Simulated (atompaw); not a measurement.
# PBE PAW (atompaw) dataset for H, scalar-relativistic all-electron reference.

hydrogen, PAW, made with atompaw 4.2.0.5 (PBE, scalar-relativistic). Core none, reference 1s1. Waves: 1s (bound): rc 1.20 bohr; 1s channel at 2.45 Ry: rc 1.20 bohr; 2p channel at 0.3 Ry: rc 1.25 bohr. Local part: bessel scheme, radius 1.20 bohr. Core correction: none. Augmentation charge: sinc compensation charge, radius 1.00 bohr; PAW radius 1.25 bohr; waves and projectors: custom rrkj gramschmidtortho.

All-electron outer shells of the reference configuration (PBE, scalar-relativistic, ld1.x):

```
shell  level (eV)  outermost node (bohr)  outermost maximum (bohr)
   1s       -6.49                      –                      1.03
```

(1) Estimate the cutoffs (Ry, on a coarse ladder) from which the occupation-weighted sum of valence levels, in a spherical-Bessel basis at the reference potential, stays within 10 and 1 mRy of its value at 400 Ry.

(2) What does a ghost test show?

(3) Is the overlap operator S = 1 + Σ q|β⟩⟨β| positive definite (Bessel basis up to 400 Ry)?

## Answers

(1) 15 Ry and 30 Ry.

(2) No extra level below or beside the all-electron valence levels (s, p, d, f tested).

(3) Yes: its lowest eigenvalue is 0.96 (s channel).

The atompaw run behind this took 0.14 s of wall time on one thread (processor not recorded).
